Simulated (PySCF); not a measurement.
Broadened absorption spectrum of C2H6Si2

C₂H₆Si₂.
SMILES: `[SiH3]C#C[SiH3]`

Method used: TDDFT B3LYP/def2-SVPD, vertical, gas phase, core orbitals frozen in the response (PySCF). Isolated species at its PBE0-D3(BJ)/def2-SVP geometry, gas phase.

Broadening: Gaussians 0.25 eV wide at half height, area fixed by f = 4.319×10⁻⁹ ∫ε dν̃. The width is an assumption, not a result. The curve ends short of the highest state used, and states not computed would add to its high-energy end.

| λ (nm) | ε (L mol⁻¹ cm⁻¹) |
| --- | --- |
| 181.2 | 0 |
| 182.7 | 0 |
| 184.1 | 0 |
| 185.6 | 0 |
| 187.0 | 0 |
| 188.5 | 0 |
| 189.9 | 0 |
| 191.3 | 0 |
| 192.8 | 0 |
| 194.2 | 0 |
| 195.7 | 0 |
| 197.1 | 0 |
| 198.6 | 0 |
| 200.0 | 0 |
| 201.4 | 0 |
| 202.9 | 0 |
| 204.3 | 0 |
| 205.8 | 1 |
| 207.2 | 5 |
| 208.7 | 17 |
| 210.1 | 44 |
| 211.5 | 100 |
| 213.0 | 205 |
| 214.4 | 345 |
| 215.9 | 523 |
| 217.3 | 675 |
| 218.7 | 772 |
| 220.2 | 781 |
| 221.6 | 702 |
| 223.1 | 556 |
| 224.5 | 401 |
| 226.0 | 252 |
| 227.4 | 148 |
| 228.8 | 80 |
| 230.3 | 37 |
| 231.7 | 17 |
| 233.2 | 6 |
| 234.6 | 2 |
| 236.1 | 1 |
| 237.5 | 0 |
| 238.9 | 0 |
| 240.4 | 0 |
| 241.8 | 0 |
| 243.3 | 0 |

(1) Where are the band maxima, and which computed states make them?

(2) On this curve, what absorbance would a 10⁻³ mol/L sample give at 222 nm over a 1 cm path?

(3) Coming from long wavelengths, where does ε first pass 100 L mol⁻¹ cm⁻¹?

Results:

(1) 220 nm (5.65 eV), ε about 790, made up of S2 (50%) and S3 (50%) (ε in L mol⁻¹ cm⁻¹; maxima over ε = 5, shares over 10%). At its high-energy end, 6.84 eV, the curve is still rising (ε about 0.26, from S4 and S5). The states used: S1 5.47 eV (f 0.0000); S2 5.65 eV (f 0.0037); S3 5.65 eV (f 0.0036); S4 7.11 eV (f 0.0000); S5 7.11 eV (f 0.0000); S6 7.44 eV (f 1.275).

(2) 222 nm is 5.585 eV, where ε is about 670 L mol⁻¹ cm⁻¹, so A = ε c l ≈ 0.67 (Beer–Lambert, with the gas-phase spectrum and the assumed width).

(3) At about 228 nm (5.43 eV), 0.04 eV below S1.

Time and hardware: the TDDFT B3LYP/def2-SVPD run behind this (10 atoms in its input) took 10 s (wall time) on one thread of Intel Xeon Platinum 8488C, with a peak memory of 0.61 GiB. The host was shared with other jobs, which can slow a run.
